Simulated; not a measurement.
Program: an electronic-structure code. Geometries: PBE0-D4/def2-TZVP. ΔE: electronic, gas phase. CCSD(T)/CBS is the MP2 limit (def2-TZVPP, def2-QZVPP) plus CCSD(T) − MP2 in def2-TZVPP, frozen cores. This one scheme is used for every species. Functionals use def2-TZVPP. B3LYP here is the variant with VWN-RPA as its local correlation; programs differ in this. For Ge outer-core shells are correlated without core-valence functions, which leaves a few kJ/mol of doubt a bond. Scalar relativity is left out up to krypton. One conformer a species, not always the lowest.

Reaction (formal exchange of groups at a Ge–B bond): `C[BH][GeH2][CH3]` + `O=CO` → `[CH3][GeH2][C](=O)O` + `BC`

Task: Is it downhill or uphill in electronic energy at CCSD(T)/CBS, and by how much? (An estimate is asked.)

Result: The calculation gave: Uphill: ΔE = +0.08 eV.

Task: What do these levels give: PBE-D4, r2SCAN-D4, B3LYP-D4, PBE, r2SCAN, PBE0, B3LYP, HF/def2-TZVPP, CCSD(T)/def2-TZVPP, HF/CBS(def2), MP2/CBS(def2), CCSD/CBS(def2)? (An estimate is asked.)

Result: Computed: PBE-D4 0.11, r2SCAN-D4 0.07, B3LYP-D4 0.04, PBE 0.11, r2SCAN 0.07, PBE0 0.12, B3LYP 0.05, HF/def2-TZVPP 0.04, CCSD(T)/def2-TZVPP 0.06, HF/CBS(def2) 0.03, MP2/CBS(def2) 0.05, CCSD/CBS(def2) 0.09 eV.

Largest T1 diagnostic among the species: 0.016.

Wall times of runs on species here (5 to 13 atoms): PBE-D4/def2-TZVPP single point (4 runs), 1.4 to 2.9 s each on 2 to 4 threads; CCSD(T)/def2-QZVPP single point (2 runs), 6.5 s to 8 min each on 2 threads, plus one NVIDIA H100 GPU for one of the runs. They ran on AMD EPYC or Arm Neoverse V1 (where recorded). Some hosts and some GPUs were shared with other jobs. The program was a development build.
